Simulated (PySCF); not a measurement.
At³⁺ (astatine, charge +3) across methods

[Xe] 4f14 5d10 6s2 6p2, high-spin 3P determinant. Computed with PySCF 2.14 in aug-cc-pwCVTZ-DK3 with one added diffuse shell each of s, d, f type (12s10p9d6f1g, 138 functions), with scalar relativity by spin-free X2C-1e.

```
method   E (hartree)  mean ε 6s α (eV)  mean ε 6s β (eV)  mean ε 6p α (eV)  Σ⟨r²⟩ (bohr²)   ⟨S²⟩
   PBE     -22869.24           -47.768           -46.246           -33.084          46.63  2.001
  PBE0     -22868.87           -49.697           -47.354           -34.432          46.61  2.002
   UHF  -22862.68107           -54.358           -49.324           -37.629          46.93  2.006
r2SCAN     -22869.06           -48.429           -46.270           -33.526          46.59  2.003
   LDA     -22855.53           -48.084           -46.797           -33.241          46.58  2.001
```

Spin-orbit coupling is strong in this species (close to jj coupling), so the high-spin LS determinant is a model state, not a physical level.
